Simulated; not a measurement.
One change: `[OH][AlH][O]CF` becomes `FBOCF`.

PBE0-D4/def2-TZVP geometries, multiplicity 1. Each molecule was computed in one conformer, which needn't be the lowest.

```
                                                                                  property  `[OH][AlH][O]CF`
                                                      HOMO–LUMO gap (PBE0/def2-TZVPP) / eV              8.27
                                                       LUMO energy (B3LYP/def2-TZVPP) / eV             -0.51
                                                         HOMO energy (PBE/def2-TZVPP) / eV             -6.95
ideal-gas entropy at 298 K and 1 bar (rigid rotor, harmonic PBE0-D4/def2-TZVP) / J/(mol·K)               346
                                        size of the dipole moment (ωB97M-V/def2-TZVPP) / D              1.60
                                                        LUMO energy (PBE0/def2-TZVPP) / eV             -0.27
```

**Question.** Give the same properties after the change, and the shifts. (Best estimate.)

**Answer.** The calculation gave: 
```csv
property,`FBOCF`,shift
HOMO–LUMO gap (PBE0/def2-TZVPP) / eV,9.63,1.36
LUMO energy (B3LYP/def2-TZVPP) / eV,-0.34,0.17
HOMO energy (PBE/def2-TZVPP) / eV,-7.98,-1.03
"ideal-gas entropy at 298 K and 1 bar (rigid rotor, harmonic PBE0-D4/def2-TZVP) / J/(mol·K)",311,-35
size of the dipole moment (ωB97M-V/def2-TZVPP) / D,2.20,0.60
LUMO energy (PBE0/def2-TZVPP) / eV,-0.05,0.22
```

With PBE0 the HOMO falls by 1.13 eV and the LUMO rises by 0.22 eV, so the gap widens by about 1.35 eV. PBE moves the HOMO by -1.03 eV and ωB97M-V by -1.13 eV. The zero-point energy changes by -11.7 kJ/mol with -3 modes. Dipoles are sizes alone; their direction can turn. Modes under 60 cm⁻¹, often nearly free rotors, make the harmonic entropy too high.

B3LYP here is the variant with VWN-RPA as its local correlation; programs differ in this.

Positive LUMOs are unbound, so they and the gaps depend on the basis.

Wall-clock times of runs on species here (8 to 9 atoms): PBE0-D4/def2-TZVPP single point (2 runs), 3.3 to 4.8 s each; B97M-V/def2-TZVPP single point (2 runs), 12 to 17 s each; wB97M-V/def2-TZVPP single point (2 runs), 13 to 18 s each; PBE0-D4/def2-TZVP relaxation (2 runs), 43 to 45 s each; PBE0-D4/def2-TZVP vibrational analysis (2 runs), 2.4 to 2.9 min each. They ran on 2 threads of Arm Neoverse N1 or Arm Neoverse V2. The hosts were shared, so the times are rough. The program was a development build.
